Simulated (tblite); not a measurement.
Compound: C3H12O2Si3.
Numbering: `[CH2:1]=[CH:2][O:3][Si@:4]([OH:5])([SiH3:6])[CH2:7][SiH3:8]` (hydrogens: H9, H10 on C1; H11 on C2; H12 on O5; H13, H14, H15 on Si6; H16, H17 on C7; H18, H19, H20 on Si8)

The geometry is computed with GFN2-xTB (gas phase).

List the bond lengths, angles and torsions at this level.

```csv
bond,length (Å)
C1=C2,1.321
C2–O3,1.343
O3–Si4,1.650
Si4–O5,1.636
Si4–Si6,2.300
Si4–C7,1.901
C7–Si8,1.898
C1–H9,1.073
C1–H10,1.075
C2–H11,1.085
O5–H12,0.955
"Si6–H13, Si6–H14, Si6–H15",1.469
C7–H16,1.089
C7–H17,1.090
Si8–H18,1.472
"Si8–H19, Si8–H20",1.465
```

Bonds in one row agree within 0.01 Å and their mean is given. A selection of angles:
```csv
angle,degrees
C2–C1–H9,120.8
C2–C1–H10,121.6
H9–C1–H10,117.7
C1–C2–O3,126.5
C1–C2–H11,121.9
O3–C2–H11,111.6
C2–O3–Si4,131.6
O3–Si4–O5,111.2
O3–Si4–Si6,114.9
O3–Si4–C7,99.6
O5–Si4–Si6,102.3
O5–Si4–C7,111.1
Si6–Si4–C7,118.1
Si4–O5–H12,121.9
Si4–Si6–H13,111.7
Si4–Si6–H14,113.9
H13–Si6–H14,106.3
Si4–C7–Si8,115.8
Si4–C7–H16,109.4
Si4–C7–H17,107.6
Si8–C7–H16,108.7
Si8–C7–H17,109.0
H16–C7–H17,105.9
C7–Si8–H18,109.9
C7–Si8–H19,111.4
H18–Si8–H19,108.9
H18–Si8–H20,108.2
```

Dihedral angles: C1–C2–O3–Si4 -5° (synperiplanar); C2–O3–Si4–O5 64° (synclinal); O3–Si4–C7–Si8 -56° (synclinal); H12–O5–Si4–O3 54° (synclinal).

Of the pairs four or more bonds apart, Si4···H10 is among the closest relative to their van der Waals radii: 2.94 Å, 89 % of the sum of Bondi's values. Si6 (SiH3 silicon) is distorted tetrahedral (angles from 105.5° to 113.9°). O3 (silyl ether oxygen) is bent (angle 131.6°). Si4 (oxygen-bound silicon) is distorted tetrahedral (angles from 99.6° to 118.1°). Si8 (SiH3 silicon) is tetrahedral (angles from 108.2° to 111.4°).

Point group: C1 (no symmetry element, even within 0.4 Å). Its GFN2-xTB frequencies are all real (lowest 25 cm⁻¹). One conformer, not necessarily the lowest (C1–C2–O3–Si4 -5°, C2–O3–Si4–O5 64°, O3–Si4–O5–H 54°, O3–Si4–C7–Si8 -56°).

Wall time of the runs with 20 atoms in the input: GFN2-xTB harmonic vibrations run, 1 s; GFN2-xTB geometry optimisation, 2.5 s. They ran on one thread of Arm Neoverse V1. This isn't a like-for-like benchmark. The hosts were shared with other jobs.
